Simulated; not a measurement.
# Molecular dynamics of B$_{9}$H$_{2}$N$_{9}$O

The input (input.yaml):

```yaml
accuracy: low
crystal:
  lattice:
    - [7.53, 0.0, 0.0]
    - [-3.765, 6.521171, 0.0]
    - [0.0, 0.0, 13.0]
  atoms:
    - { symbol: B, position: [-0.00206988, -0.0004925, 0.05777759] }
    - { symbol: "N", position: [0.2202523, 0.11063982, 0.05796063] }
    - { symbol: B, position: [-0.00196767, 0.33270101, 0.05765167] }
    - { symbol: "N", position: [0.22026597, 0.44395429, 0.05773031] }
    - { symbol: B, position: [-0.00204544, 0.66625387, 0.05807181] }
    - { symbol: "N", position: [0.22027928, 0.77730954, 0.05832982] }
    - { symbol: B, position: [0.33134163, -0.00042401, 0.05793853] }
    - { symbol: "N", position: [0.55358518, 0.11064118, 0.05819791] }
    - { symbol: B, position: [0.33136346, 0.33285419, 0.0577731] }
    - { symbol: "N", position: [0.55358193, 0.44396991, 0.05796561] }
    - { symbol: B, position: [0.33151565, 0.66618141, 0.05764812] }
    - { symbol: "N", position: [0.55354905, 0.77724401, 0.05727611] }
    - { symbol: B, position: [0.66483865, -0.00058553, 0.05800571] }
    - { symbol: "N", position: [0.88698327, 0.11067382, 0.05724691] }
    - { symbol: B, position: [0.6646587, 0.33288671, 0.05792211] }
    - { symbol: "N", position: [0.88691501, 0.44394834, 0.05828525] }
    - { symbol: B, position: [0.66472244, 0.66629389, 0.05777842] }
    - { symbol: "N", position: [0.88692731, 0.77729528, 0.05781033] }
    - { symbol: O, position: [0.65512338, 0.00151217, 0.32575933] }
    - { symbol: H, position: [0.70506529, 0.14665119, 0.31559691] }
    - { symbol: H, position: [0.50852119, -0.06172568, 0.31419743] }
basis:
  ecutwfc: 420.0
kpoints:
  mp_grid: { grid: [2, 2, 1] }
hamiltonian:
  xc: pbe
  pseudopotentials: { kind: paw, paw: { folder: soft_1 } }
scf:
  occupations: { method: fermi_dirac, width: 0.02 }
  lower_state_search: "off"
md:
  timestep: 0.5
  n_steps: 70
  ensemble: nvt_nose_hoover
  temperature: 900.0
  initial_velocities: maxwell_boltzmann
  seed: 410400
  nose_hoover: { tau: 100.0, chain_length: 1 }
```

Launched with:

```bash
$ dft run input.yaml --threads 1 --pin off --max-ram 3072MiB --backend cpu --events-out ev --progress --plain --runs-dir out
```

It starts from a relaxed structure.

Output, in part (step lines):

```
md step     0: t =     0.00 fs  T =   900.0 K  F+E_penalty+E_count = -5481.16061970 eV  E_kin = 2.326680 eV  conserved = -5478.83393972 eV  (10 SCF iters)
md step     1: t =     0.50 fs  T =   892.7 K  F+E_penalty+E_count = -5481.14147384 eV  E_kin = 2.307821 eV  conserved = -5478.83365285 eV  (7 SCF iters)
md step     2: t =     1.00 fs  T =   871.6 K  F+E_penalty+E_count = -5481.08633435 eV  E_kin = 2.253378 eV  conserved = -5478.83295733 eV  (7 SCF iters)
md step     3: t =     1.50 fs  T =   840.7 K  F+E_penalty+E_count = -5481.00559352 eV  E_kin = 2.173447 eV  conserved = -5478.83215273 eV  (7 SCF iters)
md step     4: t =     2.00 fs  T =   804.4 K  F+E_penalty+E_count = -5480.91124300 eV  E_kin = 2.079605 eV  conserved = -5478.83165583 eV  (7 SCF iters)
md step     5: t =     2.50 fs  T =   765.6 K  F+E_penalty+E_count = -5480.81081293 eV  E_kin = 1.979200 eV  conserved = -5478.83165287 eV  (4 SCF iters)
md step     6: t =     3.00 fs  T =   724.4 K  F+E_penalty+E_count = -5480.70469236 eV  E_kin = 1.872839 eV  conserved = -5478.83192829 eV  (3 SCF iters)
md step     7: t =     3.50 fs  T =   679.7 K  F+E_penalty+E_count = -5480.58919452 eV  E_kin = 1.757232 eV  conserved = -5478.83208811 eV  (3 SCF iters)
[... lines left out ...]
md step    69: t =    34.50 fs  T =   394.4 K  F+E_penalty+E_count = -5479.79556884 eV  E_kin = 1.019659 eV  conserved = -5478.83056715 eV  (3 SCF iters)
md step    70: t =    35.00 fs  T =   424.2 K  F+E_penalty+E_count = -5479.87153544 eV  E_kin = 1.096678 eV  conserved = -5478.83111777 eV  (7 SCF iters)
```

The steps, from the saved trajectory:

| time (fs) | T (K) | potential energy less start (eV) | conserved less start (meV/atom) |
| --- | --- | --- | --- |
| 0.0 | 900 | 0.000 | 0.00 |
| 1.0 | 872 | 0.074 | 0.05 |
| 2.0 | 804 | 0.249 | 0.11 |
| 3.0 | 724 | 0.456 | 0.10 |
| 4.0 | 631 | 0.698 | 0.10 |
| 5.0 | 527 | 0.968 | 0.15 |
| 6.0 | 439 | 1.197 | 0.20 |
| 7.0 | 391 | 1.321 | 0.20 |
| 8.0 | 385 | 1.337 | 0.16 |
| 9.0 | 401 | 1.295 | 0.12 |
| 10.0 | 421 | 1.245 | 0.14 |
| 11.0 | 449 | 1.172 | 0.16 |
| 12.0 | 494 | 1.058 | 0.12 |
| 13.0 | 535 | 0.952 | 0.08 |
| 14.0 | 554 | 0.904 | 0.09 |
| 15.0 | 556 | 0.899 | 0.12 |
| 16.0 | 555 | 0.906 | 0.12 |
| 17.0 | 551 | 0.918 | 0.10 |
| 18.0 | 535 | 0.958 | 0.08 |
| 19.0 | 505 | 1.040 | 0.13 |
| 20.0 | 480 | 1.108 | 0.18 |
| 21.0 | 482 | 1.105 | 0.15 |
| 22.0 | 497 | 1.066 | 0.10 |
| 23.0 | 506 | 1.045 | 0.12 |
| 24.0 | 511 | 1.034 | 0.13 |
| 25.0 | 520 | 1.013 | 0.12 |
| 26.0 | 528 | 0.997 | 0.09 |
| 27.0 | 516 | 1.029 | 0.06 |
| 28.0 | 477 | 1.134 | 0.11 |
| 29.0 | 429 | 1.262 | 0.16 |
| 30.0 | 393 | 1.356 | 0.14 |
| 31.0 | 366 | 1.429 | 0.13 |
| 32.0 | 344 | 1.489 | 0.16 |
| 33.0 | 341 | 1.500 | 0.19 |
| 34.0 | 369 | 1.429 | 0.18 |
| 35.0 | 424 | 1.289 | 0.13 |

The run went to its last step. The conserved energy stayed within 0.22 meV per atom of its start (net change 0.13 meV per atom), so the integration is sound. The mean temperature of the second half is 49 % below the set value. A run of 0.035 ps of so small a system gives no equilibrium averages. Limits of this set-up: slab without dipole correction, no dispersion correction for a molecule that may bind weakly, low accuracy level.

Mean squared displacements from the first frame to the last, about the centre of mass: B 0.02 Å², N 0.04 Å², O 0.13 Å², H 1.44 Å².

Last frame:

```xyz
21
Lattice="7.5300 0.0000 0.0000 -3.7650 6.5212 0.0000 0.0000 0.0000 13.0000" Properties=species:S:1:pos:R:3
B -0.021 -0.054 0.677
N 1.214 0.698 0.590
B -1.310 2.150 0.536
N 0.012 2.848 0.765
B -2.506 4.324 0.930
N -1.287 5.066 0.945
B 2.502 0.028 0.797
N 3.725 0.668 0.630
B 1.197 2.093 0.699
N 2.532 2.885 0.931
B -0.031 4.289 0.814
N 1.226 5.057 0.765
B 5.018 -0.025 0.631
N 6.265 0.738 0.372
B 3.725 2.160 0.827
N 4.998 2.839 0.866
B 2.486 4.341 0.913
N 3.743 5.080 0.982
O 4.944 0.320 4.059
H 5.886 0.450 4.348
H 4.565 0.114 4.959
```

The run took 10 min on 1 thread of Intel(R) Xeon(R) Platinum 8259CL CPU @ 2.50GHz (Skylake/Cascade Lake), on a shared host, peak memory 0.87 GiB.
